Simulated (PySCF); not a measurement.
How methods differ on the excitation energy of At

At [Xe] 4f14 5d10 6s2 6p5 (2P) → At [Xe] 4f14 5d10 6s1 6p6 (2S), as a difference of total energies. Calculation: PySCF 2.14, in x2c-TZVPPall with one added diffuse shell each of s, p, d, f type (12s8p7d4f, 99 functions); scalar relativity by spin-free X2C-1e. Correlated levels: valence: [Xe] 4f14 5d10 frozen. The calculations carry no spin-orbit coupling.

| method | excitation energy (cm⁻¹) |
| --- | --- |
| UHF | 118570 |
| MP2 (valence) | 105430 |
| SCS-MP2 (valence) | 103750 |
| CCSD (valence) | 92722 |
| CCSD(T) (valence) | 11482 |

A first-order spin-orbit estimate (lowest level to lowest level, LS coupling) adds 0.845 eV.

The upper state lies above the first ionisation limit, where it may autoionise and the basis confines it.

The coupled-cluster amplitudes are large for the upper state (T1 above 0.03 or a double amplitude above 0.15), so a single reference is strained.
